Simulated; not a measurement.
Species: N2+. Configuration: [He] 2s2 2p1 (the NIST ground configuration).

Calculated with a radial shooting solver on a logarithmic mesh with Libxc functionals: scalar-relativistic Kohn-Sham, LDA (Slater exchange, Perdew-Wang correlation), spin-polarised, spherical densities, point nucleus; open shells are filled with parallel spins first.

Energy parts (hartree):
| part | energy |
|---|---|
| total | -52.50666 |
| kinetic | 52.33834 |
| electron-nucleus | -117.83661 |
| Hartree | 18.29692 |
| exchange-correlation | -5.30532 |

Orbitals (lengths in bohr, moments of r in powers of bohr; <r^-3> diverges for s and p1/2):
| orbital | occ. | eigenvalue (hartree) | <r^4> | <r^-3> | <r^2> |
|---|---|---|---|---|---|
| 1s up | 1 | -15.46813 | 0.01370 | - | 0.07224 |
| 1s down | 1 | -15.43381 | 0.01354 | - | 0.07186 |
| 2s up | 1 | -1.83151 | 4.648 | - | 1.617 |
| 2s down | 1 | -1.74994 | 4.993 | - | 1.670 |
| 2p up | 1 | -1.41913 | 5.033 | 4.839 | 1.562 |
| 2p down | 0 | -1.33296 | 5.667 | 4.653 | 1.648 |

The highest occupied level is 2p up at -38.616 eV. Summed over all electrons, <r^2> = 4.994 bohr^2, which gives a Langevin (diamagnetic) susceptibility term of -3.95 x 10^-6 cm^3/mol.

The calculation behind this took 0.07 s on one thread (processor not recorded).
